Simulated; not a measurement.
Reaction (redistribution): `[F][GaH][SeH]` + `[SiH3][AlH][CH2]CCl` → `Cl[CH2][GaH][SeH]` + `F[CH2][AlH][SiH3]`

Gas-phase electronic energies from the program, PBE0-D4/def2-TZVP geometries. CCSD(T)/CBS adds triple-zeta CCSD(T) − MP2 to the extrapolated MP2 energy (def2 sets, frozen cores). Functionals use def2-TZVPP. For Ga, Se outer-core shells are correlated without core-valence functions, which leaves a few kJ/mol of doubt a bond. Scalar relativity is left out up to krypton. One conformer a species, not always the lowest.

Q: Is it downhill or uphill in electronic energy at CCSD(T)/CBS, and by how much? (Best estimate.)

A: The calculation gave: Uphill: ΔE = +179.1 kJ/mol.

Q: What do these levels give: PBE-D4, r2SCAN-D4, PBE0-D4, ωB97X-V, PBE, r2SCAN, PBE0, HF/def2-TZVPP, MP2/def2-TZVPP, SCS-MP2/def2-QZVPP, HF/CBS(def2), CCSD/CBS(def2)? (An estimate is asked.)

A: Computed: PBE-D4 172.9, r2SCAN-D4 182.7, PBE0-D4 177.0, ωB97X-V 178.6, PBE 172.5, r2SCAN 182.3, PBE0 176.7, HF/def2-TZVPP 182.9, MP2/def2-TZVPP 191.8, SCS-MP2/def2-QZVPP 187.4, HF/CBS(def2) 185.6, CCSD/CBS(def2) 178.8 kJ/mol.

Largest T1 diagnostic among the species: 0.012.

From PBE to PBE0 (25 % exact exchange), in def2-TZVPP and without D4, ΔE moves by +4.2 kJ/mol.

Wall-clock times of runs on species here (5 to 13 atoms): PBE-D4/def2-TZVPP single point (4 runs), 1.7 to 3.6 s each on 2 to 4 threads; PBE0-D4/def2-TZVP vibrational analysis (2 runs), 61 s to 2.8 min each on 2 threads. They ran on Arm Neoverse V1 or Intel Xeon 6975P-C (where recorded). Some hosts were shared, so the times are rough. The program was a development build.
